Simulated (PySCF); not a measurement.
Isomers C7H7OP:

A. `InChI=1S/C7H7OP/c1-6-5-9-3-2-7(6)4-8/h2-5H,1H3`
B. SMILES c1cc(C)pcc1C=O
C. SMILES C#Cc1pc(C)oc1C
D. SMILES CC(=O)c1ccpcc1
E. `CC#CPc1ccco1`
F. `C=Cc1ocpc1C=C`

Spectrum 1. ¹H NMR (500 MHz, computed): δ 10.18 (m, 1H), 9.38 (m, 1H), 8.68 (m, 1H), 8.33 (m, 1H), 3.01 (m, 3H). ¹³C{¹H} NMR (computed): δ 196.9 (CH), 189.1 (C), 172.1 (CH), 141.3 (C), 140.6 (CH), 135.2 (CH), 28.2 (CH3).

Spectrum 2. ¹H NMR (500 MHz, computed): δ 9.43 (m, 2H), 8.90 (m, 2H), 2.72 (s, 3H). ¹³C{¹H} NMR (computed): δ 201.1 (C), 165.6 (CH), 138.3 (CH), 138.2 (C), 28.8 (CH3).

Spectrum 3. ¹H NMR (500 MHz, computed): δ 3.15 (s, 1H), 2.73 (m, 3H), 2.68 (s, 3H). ¹³C{¹H} NMR (computed): δ 203.9 (C), 171.7 (C), 124.0 (C), 93.5 (CH), 82.1 (C), 21.4 (CH3), 17.2 (CH3).

Spectrum 4. ¹H NMR (500 MHz, computed): δ 8.77 (m, 1H), 7.09 (m, 1H), 7.04 (m, 1H), 6.57 (m, 1H), 6.31 (m, 1H), 5.66 (m, 1H), 5.60 (m, 1H). ¹³C{¹H} NMR (computed): δ 189.0 (CH), 162.1 (C), 148.3 (C), 135.7 (CH), 129.7 (CH), 123.0 (CH2), 121.9 (CH2).

Spectrum 5. ¹H NMR (500 MHz, computed): δ 10.84 (s, 1H), 9.30 (m, 1H), 9.10 (m, 1H), 8.99 (m, 1H), 3.03 (s, 3H). ¹³C{¹H} NMR (computed): δ 195.0 (CH), 167.1 (CH), 163.4 (CH), 149.4 (C), 138.2 (CH), 135.3 (C), 25.6 (CH3).

Spectrum 6. ¹H NMR (500 MHz, computed): δ 7.71 (m, 1H), 6.85 (m, 1H), 6.65 (m, 1H), 5.31 (m, 1H), 2.06 (s, 3H). ¹³C{¹H} NMR (computed): δ 154.4 (C), 151.7 (CH), 123.5 (CH), 117.8 (CH), 109.8 (C), 77.0 (C), 6.1 (CH3).

How the numbers were obtained: σ from GIAO-PBE0/pcSseg-1, coordinates at the GFN2-xTB level, in PySCF 2.14 (isolated molecule, single conformer, fast rotation and ring inversion assumed for equivalent nuclei, non-relativistic).

δ = σ(ref) − σ, references computed at the same level: ¹H and ¹³C against TMS. Splittings of carbon signals by F and P are missing where no couplings were computed. Where no couplings were computed, multiplicities follow the n + 1 count of equivalent neighbours, and m marks all less simple cases (inequivalent or close neighbours, rings, F or P nearby). Shifts are as computed. Against solution values, carbons near 30 ppm lie about +3 ppm off and those near 130 ppm about +5 ppm. Of 1211 compounds with measured shifts, 218 miss one by over three times the rms of a fit or turn the order of signals round; such compounds aren't used in these exercises.

Question: Which spectrum belongs to which compound?

Answer: 1–B, 2–D, 3–C, 4–F, 5–A, 6–E.

- Spectrum 1 (B): 7 ¹³C signals; δC 196.9 is an aldehyde carbonyl carbon; δC 135.2 is an aromatic CH.
- Spectrum 2 (D): 5 ¹³C signals; δC 201.1 is a ketone carbonyl carbon; δC 138.3 is an aromatic CH.
- Spectrum 3 (C): 7 ¹³C signals; δC 93.5 is a terminal alkyne carbon; δC 82.1 is an alkyne carbon.
- Spectrum 4 (F): 7 ¹³C signals; δC 135.7 is an alkene CH; δC 129.7 is an alkene CH.
- Spectrum 5 (A): 7 ¹³C signals; δC 195.0 is an aldehyde carbonyl carbon; δC 138.2 is an aromatic CH.
- Spectrum 6 (E): 7 ¹³C signals; δC 77.0 is an alkyne carbon; δC 6.1 is a propargylic methyl carbon.

Run times: 6 timed runs behind this (PBE0/pcSseg-1 NMR shielding; inputs of 16 atoms) took 29 s to 2 min of wall time each (median 78 s), on one thread of Arm Neoverse N1 or Arm Neoverse V1 (where recorded). Some hosts were shared with other jobs, which can slow a run.
